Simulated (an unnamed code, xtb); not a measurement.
# Relative energy of two isomers of C3H2BF

Structure X: `C=C=C=BF`, a singlet. Structure Y: `C#CC=BF`, a singlet. Both are isolated molecules in the gas phase, relaxed with PBE0-D3(BJ)/def2-SVP.

Q: Which of the two would you expect CCSD(T)/def2-SVP electronic energies to favour?

A: Structure X; the calculation gives E(Y) − E(X) = +3.9 kcal/mol.

The same difference at several levels:

| level | geometry | E(Y) − E(X) (kcal/mol) | departure from the last row (kcal/mol) | job, with rough time for the two |
| --- | --- | --- | --- | --- |
| GFN2-xTB | GFN2-xTB | +6.3 | +2.4 | optimisation |
| HF/STO-3G | GFN2-xTB | −6.5 | −10.5 | single point, 1.2 s |
| r2SCAN-D4/def2-SVP | GFN2-xTB | +11.9 | +8.0 | single point, 9.3 s |
| PBE0-D3(BJ)/def2-SVP | PBE0-D3(BJ)/def2-SVP | +8.5 | +4.6 | optimisation, 1.8 min |
| HF/def2-SVP | PBE0-D3(BJ)/def2-SVP | +1.2 | −2.7 | part of the CCSD(T) run |
| MP2/def2-SVP | PBE0-D3(BJ)/def2-SVP | +2.7 | −1.2 | part of the CCSD(T) run |
| CCSD(T)/def2-SVP | PBE0-D3(BJ)/def2-SVP | +3.9 |  | single point, 30 s |

As drawn, Y has 1 C≡C, 1 C–C in place of 2 C=C.

HF/STO-3G puts the two in the other order. The largest departure from CCSD(T)/def2-SVP is that of HF/STO-3G, 10.5 kcal/mol. MP2 in a larger basis moves the difference by −0.4 kcal/mol, a step that isn't added because spin contamination makes open-shell MP2 unreliable in this search.

With harmonic frequencies from PBE0-D3(BJ)/def2-SVP (ideal gas, rigid rotor, one conformer each, 298.15 K, 1 atm): the zero-point term adds −0.1 kcal/mol; ΔH is +3.7 and ΔG +2.9 kcal/mol.

The correlated steps freeze 5 core orbitals. Programs: unnamed code, xtb 6.7.1; the last row on 1 thread of AMD EPYC (Zen 3) on a shared host.
